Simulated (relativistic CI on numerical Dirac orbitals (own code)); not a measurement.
## Electric-dipole transitions in No73+

Computed by Dirac-Coulomb-Breit CI, orbitals from a KLI potential per configuration, a model potential for QED, unscaled Slater integrals (own radial code, finite nucleus).

Configuration list (outside the closed core [Ar]): 3d10 4s, 3d10 4p, 3d10 4d, 3d10 4f, 3d10 5s, 3d10 5p, 3d10 5d, 3d10 5f, 3d10 5g, 3d9 4p2, 3d9 4s2, 3d8 4s 4p2, 3d10 6s, 3d9 4p 4d, 3d10 6p, 3d9 4s 4p. Levels of other configurations are missing.

| λ vac (nm) | Lower | Upper | A (s⁻¹) | E lower (eV) | E upper (eV) |
| --- | --- | --- | --- | --- | --- |
| 0.54945 | 3d10 4p 2P°_3/2 [3] | 3d10 5d 2D_5/2 [12] | 3.91e+13 | 747.96 | 3004.48 |
| 0.58393 | 3d10 4d 2D_3/2 [4] | 3d10 5f 2F°_5/2 [13] | 7.36e+13 | 996.16 | 3119.41 |
| 0.61031 | 3d10 4d 2D_5/2 [5] | 3d10 5f 2F°_7/2 [14] | 7.97e+13 | 1107.12 | 3138.61 |
| 0.67397 | 3d10 4f 2F°_5/2 [6] | 3d10 5g 2G_7/2 [15] | 1.37e+14 | 1362.70 | 3202.31 |
| 0.68360 | 3d10 4f 2F°_7/2 [7] | 3d10 5g 2G_9/2 [16] | 1.39e+14 | 1397.40 | 3211.09 |
| 1.4954 | 3d9 4p2 2D_5/2 [23] | 3d9 4p 4d 2D°_5/2 [62] | 1.58e+13 | 3679.36 | 4508.44 |
| 1.5040 | 3d9 4p2 2D_5/2 [23] | 3d9 4p 4d 2F°_7/2 [61] | 1.53e+13 | 3679.36 | 4503.71 |
| 1.5145 | 3d10 4p 2P°_1/2 [2] | 3d10 4d 2D_3/2 [4] | 1.12e+13 | 177.51 | 996.16 |
| 1.5157 | 3d9 4p2 2G_9/2 [43] | 3d9 4p 4d 2H°_11/2 [107] | 1.20e+13 | 4247.42 | 5065.41 |
| 1.6274 | 3d9 4s2 2D_5/2 [17] | 3d9 4s 4p 2D°_5/2 [39] | 1.27e+13 | 3324.26 | 4086.14 |
| 1.6357 | 3d9 4s2 2D_3/2 [22] | 3d9 4s 4p 2F°_5/2 [53] | 1.25e+13 | 3630.21 | 4388.18 |
| 1.6376 | 3d9 4s2 2D_5/2 [17] | 3d9 4s 4p 2F°_7/2 [37] | 1.25e+13 | 3324.26 | 4081.39 |
| 1.6419 | 3d9 4s 4p 2F°_7/2 [19] | 3d9 4p2 2G_9/2 [43] | 8.76e+12 | 3492.32 | 4247.42 |
| 1.6576 | 3d10 4s 2S_1/2 [1] | 3d10 4p 2P°_3/2 [3] | 9.11e+12 | 0.00 | 747.96 |
| 3.1566 | 3d10 5p 2P°_1/2 [9] | 3d10 5d 2D_3/2 [11] | 3.51e+12 | 2556.93 | 2949.71 |
| 3.4497 | 3d10 5s 2S_1/2 [8] | 3d10 5p 2P°_3/2 [10] | 2.71e+12 | 2469.95 | 2829.35 |
| 3.4520 | 3d10 4p 2P°_3/2 [3] | 3d10 4d 2D_5/2 [5] | 1.28e+12 | 747.96 | 1107.12 |
| 4.2713 | 3d10 4d 2D_5/2 [5] | 3d10 4f 2F°_7/2 [7] | 4.99e+11 | 1107.12 | 1397.40 |
| 7.0795 | 3d10 5p 2P°_3/2 [10] | 3d10 5d 2D_5/2 [12] | 4.19e+11 | 2829.35 | 3004.48 |
| 9.2438 | 3d10 5d 2D_5/2 [12] | 3d10 5f 2F°_7/2 [14] | 1.75e+11 | 3004.48 | 3138.61 |

Terms are leading LS components. Brackets give the number of a level in order of energy, since labels repeat. The list gives strong lines, with weight on those to low levels, without lines whose two gauges differ by over a factor of 2.5, among the lowest 168 of 379 levels, so that lines to higher ones, which can be the strongest, are missing. Levels whose partners in the same complex of configurations lie outside the list can be far off, and so can their lines. Rates are taken at the computed energies, electric ones in the length gauge.

At this charge energies of transitions that change n are usually good to better than 1 %, and those within a shell (Δn = 0) to a few per cent.

LS names give the leading component of a level, which can be under half, so a name can repeat, a term be missing and a line seem to break the LS rules.

The calculation behind this took 0.87 s on one thread (processor not recorded).
